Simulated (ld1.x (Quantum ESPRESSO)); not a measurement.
## Scattering properties, RRKJ potential for Ac (Z = 89)

- Element: actinium
- Generator: ld1.x (Quantum ESPRESSO) 7.5
- Type: norm-conserving RRKJ (Kleinman–Bylander form)
- Functional: revPBE
- Relativity: fully relativistic
- Frozen core: [Xe] 4f14 5d10
- Valence charge: 11
- Reference configuration: 5f0 6s2 6p6 6d1 7s1 7p1
- Partial waves: 6s (bound): rc 2.60 bohr; 6p (bound): rc 2.75 bohr; 6d (bound): rc 3.70 bohr; 5f (bound, empty): rc 1.94 bohr
- Local potential: all-electron potential smoothed inside 3.20 bohr (lloc = -2)
- Core correction: Bessel-smoothed model core inside 1.15 bohr
- rho0: 0.001

Open shells are filled in proportion to 2j + 1 (rel_dist='average').

Occupied shells without a wave of their own: 7p, 7s. They enter only through the test configuration that unscreens the potential, and ld1.x also counts them in the model core charge.

The phase is arctan(r·u′/u) with u = r·R(r), unwrapped; energies in Ry, scanned from -5 to 5 Ry. A pole is an energy at which the radial function vanishes at the test radius. The pseudo phase is shifted by a multiple of π to meet the all-electron one at the reference energy, and phase errors are pseudo minus all-electron; the curves can meet again beyond the range given. Levels narrower than the energy grid can be missing from the lists of poles.

**Question.** For each channel, where are the poles, and over which energies does the pseudopotential scatter like the atom?

**Answer.**

| channel | radius (bohr) | reference energy (Ry) | poles, all-electron | poles, pseudo | unbroken range about the reference energy with phases within 0.05 rad | phase error 1 Ry above the reference energy (rad) |
| --- | --- | --- | --- | --- | --- | --- |
| s | 3.98 | -3.06 | -3.04, 0.70 | -3.04, 0.64, 3.03 | below -0.6 | +0.001 |
| p1/2 | 3.98 | -1.93 | -1.91, 1.38 | -1.91, 1.49 | below -0.2 | +0.003 |
| p3/2 | 3.98 | -1.44 | -1.38, 1.83 | -1.38, 1.82 | below 3.1 | +0.003 |
| d3/2 | 3.98 | -0.25 | 0.12, 3.30 | 0.12, 3.32 | below 1.3 | +0.004 |
| d5/2 | 3.98 | -0.22 | 0.19, 3.42 | 0.19, 3.38 | below 4.9 | +0.001 |
| f5/2 | 3.98 | -0.09 | -0.02, 2.17 | -0.02, 2.58 | below 0.5 | +0.360 |
| f7/2 | 3.98 | -0.06 | 0.02, 2.21 | 0.02, 2.62 | below 0.6 | +0.374 |

A Bessel basis up to 400 Ry misses an occupied level by 0.06 Ry, so cutoffs and ghosts were not judged. ld1.x takes every shell without a wave as core, so the model core holds the 7p, 7s electrons as well and exchange and correlation see them twice. This cancels in the reference configuration, but the file is broken for other ones, and its errors say nothing about a proper core correction.

Phases in the p1/2 channel:

| E (Ry) | all-electron | pseudo |
| --- | --- | --- |
| -5.00 | 1.452 | 1.452 |
| -4.48 | 1.444 | 1.444 |
| -3.96 | 1.435 | 1.435 |
| -3.44 | 1.422 | 1.422 |
| -2.92 | 1.405 | 1.405 |
| -2.40 | 1.375 | 1.375 |
| -1.88 | -1.650 | -1.649 |
| -1.36 | -1.800 | -1.799 |
| -0.84 | -1.897 | -1.892 |
| -0.32 | -2.183 | -2.155 |
| 0.20 | -3.850 | -3.703 |
| 0.72 | -4.536 | -4.504 |
| 1.24 | -4.687 | -4.668 |
| 1.76 | -4.770 | -4.752 |
| 2.28 | -4.853 | -4.828 |
| 2.80 | -5.010 | -4.953 |
| 3.32 | -5.915 | -5.512 |
| 3.84 | -7.491 | -7.422 |
| 4.36 | -7.705 | -7.699 |
| 4.88 | -7.782 | -7.784 |

The calculation behind this took 6.5 s on one thread (processor not recorded).
